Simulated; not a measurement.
The californium ion Cf39+, configuration [Kr] 4d10 4f13.

All-electron calculation, non-relativistic Kohn-Sham, PBE, spin-polarised, spherical densities, point nucleus; open shells are filled with parallel spins first (spin-orbit coupling, left out, can overturn this in heavy ions); relativity is left out, which matters for an element this heavy. Program: a radial shooting solver on a logarithmic mesh with Libxc functionals.

Energy parts (hartree):
| part | energy |
|---|---|
| total | -29045.3964 |
| kinetic | 29041.6163 |
| electron-nucleus | -65839.0681 |
| Hartree | 8181.4349 |
| exchange-correlation | -429.3795 |

Orbitals (lengths in bohr, moments of r in powers of bohr; <r^-3> diverges for s and p1/2):
| orbital | occ. | eigenvalue (hartree) | <r^2> | <r^-3> | <1/r> |
|---|---|---|---|---|---|
| 1s down | 1 | -4259.568 | 0.0003177 | - | 97.44 |
| 1s up | 1 | -4259.567 | 0.0003177 | - | 97.44 |
| 2s up | 1 | -788.8271 | 0.004851 | - | 23.18 |
| 2s down | 1 | -788.8223 | 0.004851 | - | 23.18 |
| 2p up | 3 | -766.5073 | 0.003555 | 34310 | 23.23 |
| 2p down | 3 | -766.5045 | 0.003555 | 34310 | 23.23 |
| 3s up | 1 | -238.2530 | 0.02880 | - | 9.205 |
| 3s down | 1 | -238.1824 | 0.02879 | - | 9.206 |
| 3p up | 3 | -227.2163 | 0.02617 | 7921 | 9.174 |
| 3p down | 3 | -227.1526 | 0.02616 | 7924 | 9.175 |
| 3d up | 5 | -206.6520 | 0.01965 | 1453 | 9.131 |
| 3d down | 5 | -206.6069 | 0.01964 | 1453 | 9.132 |
| 4s up | 1 | -95.09197 | 0.1219 | - | 4.311 |
| 4s down | 1 | -95.02913 | 0.1220 | - | 4.309 |
| 4p up | 3 | -89.85550 | 0.1208 | 2216 | 4.246 |
| 4p down | 3 | -89.79194 | 0.1208 | 2214 | 4.244 |
| 4d up | 5 | -80.11151 | 0.1159 | 381.2 | 4.122 |
| 4d down | 5 | -80.04452 | 0.1160 | 380.8 | 4.120 |
| 4f up | 7 | -66.67337 | 0.1003 | 104.3 | 3.935 |
| 4f down | 6 | -66.59346 | 0.1004 | 104.2 | 3.934 |
| 5s up | 0 | -50.58604 | 0.3932 | - | 2.353 |
| 5s down | 0 | -50.56104 | 0.3935 | - | 2.352 |
| 5p up | 0 | -48.17251 | 0.4036 | 806.9 | 2.305 |
| 5p down | 0 | -48.14775 | 0.4039 | 805.9 | 2.304 |

The highest occupied level is 4f down at -1812.1 eV. The density falls to 0.001 e/bohr^3 at r = 0.98 bohr. The electron density at the nucleus is 6.799e+05 e/bohr^3. For comparison, the ionisation energy in NIST's Atomic Spectra Database is 1700 eV (theoretical). In exact Kohn-Sham theory the highest level is minus the ionisation energy, but local and semilocal functionals leave it too shallow, through self-interaction and a potential that decays too fast; potentials with the right tail come closer.

The calculation behind this needed 0.19 s of wall time on one thread (processor not recorded).
